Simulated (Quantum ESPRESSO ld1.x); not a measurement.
Results of a calculation; reference values are marked as such.
Zn IX, configuration [Ar] 3d4 (the NIST ground configuration). Level of theory: scalar-relativistic Kohn-Sham, PBEsol, spin-unpolarised, spherical densities, point nucleus (ld1.x of Quantum ESPRESSO 7.5).

X-ray form factor f0, the Fourier transform of the density (f0(0) = 22):

sin(theta)/lambda (1/angstrom),f0 (electrons)
0.05,21.884
0.1,21.542
0.15,20.990
0.2,20.258
0.25,19.377
0.3,18.388
0.4,16.239
0.5,14.092
0.6,12.152
0.8,9.230
1,7.494
1.25,6.297
1.5,5.503
2,4.114

Time and hardware: the run behind this took 0.7 s on one thread of Intel Xeon at 2.6 GHz. The host was shared with other jobs.
